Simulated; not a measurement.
Reactions of `C[O][Ga]([O]C)[O]C`.

Computed with an electronic-structure code on PBE0-D4/def2-TZVP structures; ΔE is electronic, products minus reactants. CBS: MP2 limit from def2 TZ/QZ plus the TZ coupled-cluster correction, frozen cores. This one scheme is used for every species. DFT in def2-TZVPP. B3LYP here is the variant with VWN-RPA as its local correlation; programs differ in this. No spin–orbit coupling; open shells (•) take unrestricted orbitals. For Ga, Ge, Se outer-core shells are correlated without core-valence functions, which leaves a few kJ/mol of doubt a bond. Scalar relativity is left out up to krypton. Each species was taken in one conformer, which may not be the lowest.

```json
{"reaction": "`C[O][Ga]([O]C)[O]C` + `CCCS` → `C[O][Ga]([SH])[O]C` + `CCCOC`", "ωB97M-V (eV)": "-0.29", "B3LYP-D4 (eV)": "-0.28", "PBE-D4 (eV)": "-0.31", "r2SCAN-D4 (eV)": "-0.32"}
{"reaction": "`C[O][Ga]([O]C)[O]C` + `C[SeH]` → `C[Se]C` + `C[O][Ga]([OH])[O]C`", "ωB97M-V (eV)": "-0.63", "B3LYP-D4 (eV)": "-0.58", "PBE-D4 (eV)": "-0.63", "r2SCAN-D4 (eV)": "-0.63"}
{"reaction": "`C[O][Ga]([O]C)[O]C` + `C[O][GeH]([OH])[OH]` → `C[O][GeH]([OH])[O]C` + `C[O][Ga]([OH])[O]C`", "ωB97M-V (eV)": "-0.07", "B3LYP-D4 (eV)": "-0.06", "PBE-D4 (eV)": "-0.06", "r2SCAN-D4 (eV)": "-0.06"}
{"reaction": "`C[O][Ga]([O]C)[O]C` + `OB(F)F` → `COB(F)F` + `C[O][Ga]([OH])[O]C`", "ωB97M-V (eV)": "-0.10", "B3LYP-D4 (eV)": "-0.08", "PBE-D4 (eV)": "-0.08", "r2SCAN-D4 (eV)": "-0.09"}
{"reaction": "`C[O][Ga]([O]C)[O]C` + `FC(F)(F)[SeH]` → `C[Se]C(F)(F)F` + `C[O][Ga]([OH])[O]C`", "ωB97M-V (eV)": "-0.71", "B3LYP-D4 (eV)": "-0.66", "PBE-D4 (eV)": "-0.70", "r2SCAN-D4 (eV)": "-0.70"}
{"reaction": "`C[O][Ga]([O]C)[O]C` → `C[O][Ga][O]C`• + `C[O]`•", "ωB97M-V (eV)": "3.95", "B3LYP-D4 (eV)": "3.72", "PBE-D4 (eV)": "3.70", "r2SCAN-D4 (eV)": "3.70"}
```

Problem. Give the CCSD(T)/CBS values in the same order. (Best estimate.)

Solution. The calculation gave: -0.24, -0.67, -0.07, -0.09, -0.75, 4.26 eV.

Largest T1 diagnostic: 0.019, for `C[O]`•.

Wall-clock times of runs on species here (5 to 16 atoms): PBE-D4/def2-TZVPP single point (15 runs), 0.8 to 7.5 s each on 2 to 4 threads, plus one NVIDIA H100 GPU for 4 of the runs; PBE0-D4/def2-TZVP vibrational analysis (11 runs), 20 s to 3.6 min each on 2 to 4 threads, plus one NVIDIA H100 GPU for 2 of the runs. They ran on various AMD EPYC, Arm Neoverse and Intel Xeon processors (where recorded). Some hosts and some GPUs were shared, and the program was a development build.
